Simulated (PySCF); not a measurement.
An unknown gives this computed stick spectrum. Level of theory: PySCF 2.14.0, density-fitted response routines, TDDFT B3LYP/def2-SVPD, vertical, gas phase, core orbitals frozen in the response. Geometries: GFN2-xTB, one conformer each.

```
state  E (eV)  λ (nm)       f
   S1    3.93   315.7  0.0025
   S2    4.13   300.0  0.0001
   S3    4.74   261.7   0.044
   S4    5.21   238.2   0.997
   S5    5.39   230.2  0.0037
   S6    5.97   207.7   0.076
   S7    6.34   195.7   0.012
   S8    6.42   193.1  0.0003
```

Orbital energies (eV): HOMO-3 -8.98, HOMO-2 -7.86, HOMO-1 -6.68, HOMO -6.47, LUMO -1.46, LUMO+1 -1.39, LUMO+2 0.66.

Question: Which structure fits? All have the formula C7H9P.
A. `c1ccp(C2CC2)c1`
B. `C=CC=C=PC1CC1`
C. `c1pc(c(C)cc1)C`

Answer: B. Its S1, at 3.93 eV, is the lowest among the candidates; the nearest of the others has S1 at 4.45 eV. S1 is HOMO→LUMO (90%). Löwdin shares by element: HOMO carbon 52% or more, phosphorus 19% (atoms not listed hold the other 29%); LUMO carbon 45% or more, phosphorus 40% (atoms not listed hold the other 15%). At the same level the other candidates give, for their lowest levels:
- `c1ccp(C2CC2)c1`: 4.45 eV (f 0.031); 4.66 eV (f 0.092); 5.86 eV (f 0.064); 5.87 eV (f 0.002); 6.21 eV (f 0.010); T1 2.93 eV; HOMO -6.39, LUMO -1.40 eV
- `Cc1cccpc1C`: 4.65 eV (f 0.002); 4.94 eV (f 0.015); 5.04 eV (f 0.085); 5.41 eV (f 0.000); 5.83 eV (f 0.338); T1 3.25 eV; HOMO -6.64, LUMO -1.43 eV

Shape of the structure used: `[CH2:1]=[CH:2][CH:3]=[C:4]=[P:5][CH:6]1[CH2:7][CH2:8]1`: C1–C2–C3–C4 -177°, C4–P5–C6–C7 36°.
Triplets come from the Tamm–Dancoff approximation.

Cost: 3 timed runs behind this (TDDFT B3LYP/def2-SVPD; inputs of 17 atoms) took 29 to 74 s of wall time each, on one thread of various AMD EPYC and Arm Neoverse processors. The hosts were shared, so the times are rough.
